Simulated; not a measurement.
Cl IV, configuration [Ne] 3s2 3p2 (the NIST ground configuration).

Calculated with a radial shooting solver on a logarithmic mesh with Libxc functionals: Dirac Kohn-Sham, BP86, spin-unpolarised, spherical densities, finite nucleus; open shells fill j = l - 1/2 first; Fermi nuclear charge, rms radius 3.3654 fm.

Energy parts (Ry):
total: -917.63128
kinetic: 922.66407
electron-nucleus: -2144.55733
Hartree: 358.37179
exchange-correlation: -54.10981

Orbitals (lengths in bohr, moments of r in powers of bohr):
orbital  occ.  eigenvalue (Ry)   <1/r>
1s1/2       2        -205.7174   16.68
2s1/2       2        -21.88142   3.320
2p1/2       2        -17.48855   3.232
2p3/2       4        -17.36297   3.207
3s1/2       2         -4.33291  0.9939
3p1/2       2         -3.32986  0.8964
3p3/2       0         -3.31626  0.8925
3d3/2       0         -1.91281  0.6806
3d5/2       0         -1.91196  0.6801
4s1/2       0         -1.48080  0.4138

The highest occupied level is 3p1/2 at -45.305 eV. The electron density at the nucleus is 3604 e/bohr^3. For comparison, the ionisation energy in NIST's Atomic Spectra Database is 53.2 eV (semi-empirical). In exact Kohn-Sham theory the highest level is minus the ionisation energy, but local and semilocal functionals leave it too shallow, through self-interaction and a potential that decays too fast; potentials with the right tail come closer. The density falls to 0.001 e/bohr^3 at r = 3.04 bohr.

Beside tabulated values, note that spin-unpolarised runs miss the spin-polarisation part of the exchange energy of open shells.

The calculation behind this took 0.09 s of wall time on one thread (processor not recorded).
